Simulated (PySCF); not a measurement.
# Finite-field polarisability of Po⁻ (polonium, charge -1)

[Xe] 4f14 5d10 6s2 6p5, 2P determinant. All numbers are calculated (PySCF 2.14, scalar relativity through the core potential, in aug-cc-pwCVDZ-PP with ECP60MDF (6s5p4d1f, 48 functions)). Frozen: 5s2 5p6 5d10. Energy changes in a uniform field (μhartree):

| axis | F (au) | HF | MP2 | CCSD | CCSD(T) |
| --- | --- | --- | --- | --- | --- |
| x | 0.0018 | -100.512 | -103.213 | -104.288 | -104.930 |
| x | 0.0036 | -402.205 | -413.020 | -417.333 | -419.900 |
| y | 0.0015 | -98.681 | -103.437 | -105.613 | -107.086 |
| y | 0.003 | -394.890 | -413.876 | -422.613 | -428.498 |
| z | 0.0015 | -98.681 | -103.437 | -105.613 | -107.086 |
| z | 0.003 | -394.890 | -413.876 | -422.613 | -428.498 |

Question: Derive α along x at CCSD(T) from the two fields.

Answer: With ΔE = −αF²/2 − γF⁴/24, α = −(16 ΔE(F) − ΔE(2F))/(6F²) = 64.76 bohr³.

Question: And the mean polarisability at each level?

Answer: HF 79.15, MP2 82.52, CCSD 84.03, CCSD(T) 85.04 bohr³.

The polarisability of an anion needs two sets of diffuse s and p functions; this basis lacks them, so these values show the method and not the converged property.

Spin-orbit coupling, absent here, splits the open shell strongly.

A double-zeta set is small for polarisabilities.
